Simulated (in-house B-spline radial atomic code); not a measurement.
Ionisation energies with and without relativity, with size and susceptibility from the Dirac run. Dirac energy differences include first-order Breit, QED and recoil terms. NIST's values go from ground level to ground level; the uncertainty of those that are theory runs from under 0.1 % in few-electron ions to several per cent in heavy many-electron ones. Computed with a radial B-spline atomic code at the basis-set limit: non-relativistic Hartree-Fock and Dirac-Hartree-Fock, averages of the configuration (point nuclei without relativity, finite nuclei with it).

For ions that NIST doesn't list, the configuration is carried over from the isoelectronic series.

```json
{"ion": "Be3+", "configuration": "1s1", "configuration after": "bare", "ionisation non-relativistic (eV)": "217.69", "ionisation Dirac Breit and QED (eV)": "217.72", "tabulated value (eV)": "217.7186", "tabulated kind": "tabulated theory", "radius at density 0.001 (bohr)": "1.24", "diamagnetic susceptibility (10⁻⁶ cm³/mol)": "-0.14842"}
{"ion": "O3+", "configuration": "[He] 2s2 2p1", "configuration after": "[He] 2s2", "ionisation non-relativistic (eV)": "77.20", "ionisation Dirac Breit and QED (eV)": "77.19", "tabulated value (eV)": "77.4135", "tabulated kind": "measured", "radius at density 0.001 (bohr)": "2.325", "diamagnetic susceptibility (10⁻⁶ cm³/mol)": "-2.6813"}
{"ion": "Fe3+", "configuration": "[Ar] 3d5", "configuration after": "[Ar] 3d4", "ionisation non-relativistic (eV)": "51.35", "ionisation Dirac Breit and QED (eV)": "51.04", "tabulated value (eV)": "54.91", "tabulated kind": "measured", "radius at density 0.001 (bohr)": "2.689", "diamagnetic susceptibility (10⁻⁶ cm³/mol)": "-10.344"}
{"ion": "Ru3+", "configuration": "[Kr] 4d5", "configuration after": "[Kr] 4d4", "ionisation non-relativistic (eV)": "43.54", "ionisation Dirac Breit and QED (eV)": "42.98", "tabulated value (eV)": "45", "tabulated kind": "tabulated theory", "radius at density 0.001 (bohr)": "3.2", "diamagnetic susceptibility (10⁻⁶ cm³/mol)": "-20.801"}
{"ion": "Pd3+", "configuration": "[Kr] 4d7", "configuration after": "[Kr] 4d6", "ionisation non-relativistic (eV)": "?", "ionisation Dirac Breit and QED (eV)": "?", "tabulated value (eV)": "?", "tabulated kind": "tabulated theory", "radius at density 0.001 (bohr)": "?", "diamagnetic susceptibility (10⁻⁶ cm³/mol)": "?"}
{"ion": "Tb3+", "configuration": "[Xe] 4f8", "configuration after": "[Xe] 4f7", "ionisation non-relativistic (eV)": "?", "ionisation Dirac Breit and QED (eV)": "?", "tabulated value (eV)": "?", "tabulated kind": "semi-empirical", "radius at density 0.001 (bohr)": "?", "diamagnetic susceptibility (10⁻⁶ cm³/mol)": "?"}
{"ion": "Ho3+", "configuration": "[Xe] 4f10", "configuration after": "[Xe] 4f9", "ionisation non-relativistic (eV)": "46.33", "ionisation Dirac Breit and QED (eV)": "40.96", "tabulated value (eV)": "42.52", "tabulated kind": "semi-empirical", "radius at density 0.001 (bohr)": "3.147", "diamagnetic susceptibility (10⁻⁶ cm³/mol)": "-26.537"}
{"ion": "Re3+", "configuration": "[Xe] 4f14 5d4", "configuration after": "[Xe] 4f14 5d3", "ionisation non-relativistic (eV)": "?", "ionisation Dirac Breit and QED (eV)": "?", "tabulated value (eV)": "?", "tabulated kind": "tabulated theory", "radius at density 0.001 (bohr)": "?", "diamagnetic susceptibility (10⁻⁶ cm³/mol)": "?"}
{"ion": "Md3+", "configuration": "[Rn] 5f12", "configuration after": "[Rn] 5f11", "ionisation non-relativistic (eV)": "51.09", "ionisation Dirac Breit and QED (eV)": "40.70", "tabulated value (eV)": "40", "tabulated kind": "semi-empirical", "radius at density 0.001 (bohr)": "3.268", "diamagnetic susceptibility (10⁻⁶ cm³/mol)": "-37.429"}
{"ion": "Ts3+", "configuration": "[Rn] 5f14 6d10 7s2 7p2", "configuration after": "[Rn] 5f14 6d10 7s2 7p1", "ionisation non-relativistic (eV)": "32.54", "ionisation Dirac Breit and QED (eV)": "35.13", "tabulated value (eV)": "-", "tabulated kind": "-", "radius at density 0.001 (bohr)": "3.93", "diamagnetic susceptibility (10⁻⁶ cm³/mol)": "-50.163"}
```

Question: Fill in the row of Pd3+.

Answer: ionisation non-relativistic (eV): 48.32; ionisation Dirac Breit and QED (eV): 47.68; tabulated value (eV): 46; radius at density 0.001 (bohr): 3.096; diamagnetic susceptibility (10⁻⁶ cm³/mol): -20.679.

Question: Fill in the row of Tb3+.

Answer: ionisation non-relativistic (eV): 45.13; ionisation Dirac Breit and QED (eV): 40.17; tabulated value (eV): 39.33; radius at density 0.001 (bohr): 3.208; diamagnetic susceptibility (10⁻⁶ cm³/mol): -27.368.

Question: Fill in the row of Re3+.

Answer: ionisation non-relativistic (eV): 39.22; ionisation Dirac Breit and QED (eV): 38.02; tabulated value (eV): 39.1; radius at density 0.001 (bohr): 3.407; diamagnetic susceptibility (10⁻⁶ cm³/mol): -28.841.

Run times: 38 timed runs behind this needed 0.01 to 2 s of wall time each (median 0.17 s), on one thread (processor not recorded).
